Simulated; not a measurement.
All-electron atom: Fm V in [Rn] 5f10 (the NIST ground configuration). Calculated with a radial shooting solver on a logarithmic mesh with Libxc functionals: scalar-relativistic Kohn-Sham, r2SCAN, spin-polarised, spherical densities, finite nucleus; open shells are filled with parallel spins first (spin-orbit coupling, left out, can overturn this in heavy ions); meta-GGA in the generalised Kohn-Sham scheme; Fermi nuclear charge, rms radius 5.89 fm (estimated from 0.836 A^(1/3) + 0.57 fm).

Local quantities along the radius. ELF = 1/(1 + alpha^2) is the electron localisation function; alpha = (tau - tau_W)/tau_unif compares the Pauli kinetic energy density with that of the uniform gas (summed over spins); -r V(r) is the screened charge that the Kohn-Sham potential of spin up presents (atomic units). tau is taken from the large components.

r (bohr)	ELF	alpha	-r V(r)
0.001061	1.000	0.02048	99.28
0.001235	0.999	0.02259	99.14
0.001438	0.999	0.02520	98.99
0.001674	0.999	0.02847	98.81
0.001949	0.999	0.03262	98.61
0.002269	0.999	0.03797	98.37
0.002642	0.998	0.04502	98.10
0.003051	0.997	0.05392	97.80
0.003552	0.996	0.06670	97.44
0.004135	0.993	0.08468	97.03
0.004814	0.988	0.1106	96.56
0.005604	0.978	0.1490	96.03
0.006524	0.959	0.2072	95.42
0.007595	0.919	0.2968	94.73
0.008841	0.841	0.4350	93.94
0.01021	0.717	0.6280	93.06
0.01189	0.551	0.9022	91.98
0.01384	0.409	1.201	90.80
0.01611	0.340	1.394	89.56
0.01875	0.353	1.354	88.17
0.02183	0.444	1.120	86.57
0.02542	0.578	0.8548	84.87
0.02959	0.692	0.6676	82.94
0.03417	0.744	0.5859	80.90
0.03978	0.732	0.6044	78.54
0.04631	0.639	0.7517	75.94
0.05392	0.479	1.044	73.08
0.06277	0.360	1.334	70.02
0.07307	0.376	1.289	66.78
0.08507	0.516	0.9680	63.50
0.09903	0.660	0.7182	59.95
0.1144	0.701	0.6532	56.37
0.1331	0.612	0.7966	52.37
0.155	0.411	1.198	48.22
0.1804	0.318	1.463	43.98
0.2101	0.451	1.103	40.12
0.2446	0.647	0.7379	36.16
0.2847	0.714	0.6328	32.24
0.3314	0.634	0.7602	28.41
0.3828	0.429	1.154	24.96
0.4456	0.292	1.558	21.74
0.5188	0.416	1.184	18.83
0.6039	0.609	0.8009	16.21
0.7031	0.632	0.7634	13.69
0.8185	0.542	0.9184	11.44
0.9528	0.455	1.093	9.590
1.109	0.454	1.096	8.138
1.281	0.514	0.9725	7.088
1.491	0.561	0.8844	6.250
1.736	0.533	0.9366	5.611
2.021	0.408	1.206	5.067
2.353	0.216	1.905	4.671
2.739	0.067	3.719	4.407
3.189	0.012	9.098	4.294
3.712	0.001	28.58	4.173
4.287	0.000	109.3	4.085
4.991	0.000	606.0	4.031

On this mesh the ELF has minima near r = 0.016, 0.063, 0.18, 0.45, 1.1 bohr, which separate the shells, and maxima near 0.034 (0.74), 0.11 (0.70), 0.28 (0.71), 0.70 (0.63), 1.5 (0.56).

Self-consistent cycle (total energy in hartree, residual of the potential): 1: -34647.65094, 3e+01; 2: -34684.61163, 1e+01; 3: -34693.43773, 2e+00; 4: -34693.37514, 1e+00; 5: -34693.66701, 3e-01; 6: -34693.73628, 7e-02; 7: -34693.73937, 8e-03; 8: -34693.73932, 3e-03; 9: -34693.73933, 8e-05; 10: -34693.73933, 3e-05; 11: -34693.73933, 1e-05; 12: -34693.73933, 2e-06.

Timing: the run behind this took 0.45 s of wall time on one thread of Arm Neoverse N1. The host was shared, so the time is rough.
